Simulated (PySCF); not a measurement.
**Adding and removing an electron: AlAt**

PBE0; PySCF, scalar-relativistic core potentials, basis sets Al cc-pV(D+d)Z, At cc-pVDZ-PP with ECP60. Neutral (UKS): singlet (closed shell), Re = 2.652 Å, ωe = 291 cm⁻¹, De = 3.63 eV, HOMO -6.62 eV, LUMO -1.94 eV.

AlAt⁺ (UKS): doublet (σ ↑), Re = 2.509 Å, ωe = 336 cm⁻¹. The energies at the minima are -504.85149 hartree for AlAt and -504.53829 for AlAt⁺.

(1) Work out the adiabatic ionisation energy, without and with harmonic zero-point energies (1 hartree = 27.2114 eV, 1 eV = 8065.5 cm⁻¹), and the change of the bond length.

Spin–orbit coupling is left out, which matters for elements this heavy, above all for dissociation energies. States were picked by a PBE0 search and need not be the measured ground states.

Results:

(1) At PBE0: 0.31320 hartree = 8.523 eV between the minima; the zero-point term (336.0 − 291.0)/2 cm⁻¹ = +0.003 eV makes it 8.525 eV. Re changes by -14.3 pm against the neutral. Minus the HOMO energy is 6.62 eV, -1.90 eV from the value between the minima; self-interaction puts the Kohn–Sham level too high, less so with exact exchange. The electron leaves a σ orbital, and the shorter bond of the ion fits an antibonding orbital, or a change in how ionic the bond is.
